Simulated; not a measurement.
Someone meant to run the program with HF/def2-SV(P) on promethium atom (Pm), sextet (typed; the unrestricted solution is spin-contaminated) (core potentials on Pm).

The program was given this input:
Input:
```yaml
crystal:
  periodic: [false, false, false]
  atoms:
    - {symbol: Pm, position_ang: [0.00000000, 0.00000000, 0.00000000]}
basis:
  gaussian:
    orbital: def2-SV_P_.json
hamiltonian:
  xc: hf
magnetization: {spin_polarized: true, initial_magnetization: 5}
```
The basis file holds def2-SV(P) in the JSON format of the Basis Set Exchange.

What the program printed (banner, timings and long lists left out):

```
Error: YAML parse error: error: line 7 column 5: unknown field `orbital`, expected one of orbitals, fitting, final_grid, nuclear_model, ghost_atoms, point_charges, symmetry_tolerance_ang, pivot_positions_ang, initial_orbitals, maximum_overlap, occupation
 --> <input>:7:5
  |
5 | basis:
6 |   gaussian:
7 |     orbital: def2-SV_P_.json
  |     ^ unknown field `orbital`, expected one of orbitals, fitting, final_grid, nuclear_model, ghost_atoms, point_charges, symmetry_tolerance_ang, pivot_positions_ang, initial_orbitals, maximum_overlap, occupation
8 | hamiltonian:
9 |   xc: hf
  |
```

### Question
Why isn't this the intended calculation, and what should change?

### Answer
A key is misspelt. The program stops before any SCF cycle: `Error: YAML parse error: error: line 7 column 5: unknown field 'orbital', expected one of orbitals, fitting, final_grid, nuclear_model, ghost_atoms, point_charges, symmetry_tolerance_ang, pivot_positions_ang, initial_orbitals, maximum_overlap, occupation`. Mend: orbitals.
Input:
```diff
   gaussian:
-    orbital: def2-SV_P_.json
+    orbitals: def2-SV_P_.json
 hamiltonian:
```
The mended run converges to -606.50534 Eh.
